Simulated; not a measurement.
Cf IV, configuration [Rn] 5f9. Calculated with a radial shooting solver on a logarithmic mesh with Libxc functionals: scalar-relativistic Kohn-Sham, exchange-only LDA, spin-polarised, spherical densities, point nucleus; open shells are filled with parallel spins first (spin-orbit coupling, left out, can overturn this in heavy ions). Some entries of the table are withheld. Estimate them.

orbital,occ.,eigenvalue (eV),<r^2> (bohr^2)
1s down,1,-135763.4,0.0002172
1s up,1,-135763.4,0.0002172
2s up,1,-26040.52,0.003219
2s down,1,-26040.48,0.003219
2p up,3,-21088.69,0.002993
2p down,3,-21088.66,0.002993
3s up,1,-6725.468,0.02066
3s down,1,-6724.798,0.02066
3p up,3,-5372.872,0.02280
3p down,3,-5372.169,0.02280
3d up,5,-4320.183,0.01909
3d down,5,-4319.611,0.01909
4s up,1,-1794.632,0.09409
4s down,1,-1794.130,0.09409
4p up,3,-1354.489,0.1121
4p down,3,-1354.020,0.1121
4d up,5,-954.1316,0.1213
4d down,5,-953.6120,0.1213
4f up,7,-543.8592,0.1160
4f down,7,-543.1384,0.1159
5s up,1,-431.9116,0.3874
5s down,1,-429.6485,0.3861
5p up,3,-291.5876,0.4996
5p down,3,-288.7655,0.4976
5d up,5,-155.9433,0.6775
5d down,5,-152.6867,0.6754
6s up,1,-84.7788,(1)
6s down,1,-81.7920,(2)
6p up,3,-51.1109,(3)
6p down,3,-48.9044,(4)
5f up,7,-32.7670,1.514
5f down,2,-29.5786,1.592

Answer. 
(1) 6s up <r^2> (bohr^2): 1.835
(2) 6s down <r^2> (bohr^2): 1.864
(3) 6p up <r^2> (bohr^2): 2.845
(4) 6p down <r^2> (bohr^2): 2.933

The run behind this took 0.4 s of wall time on one thread (processor not recorded).
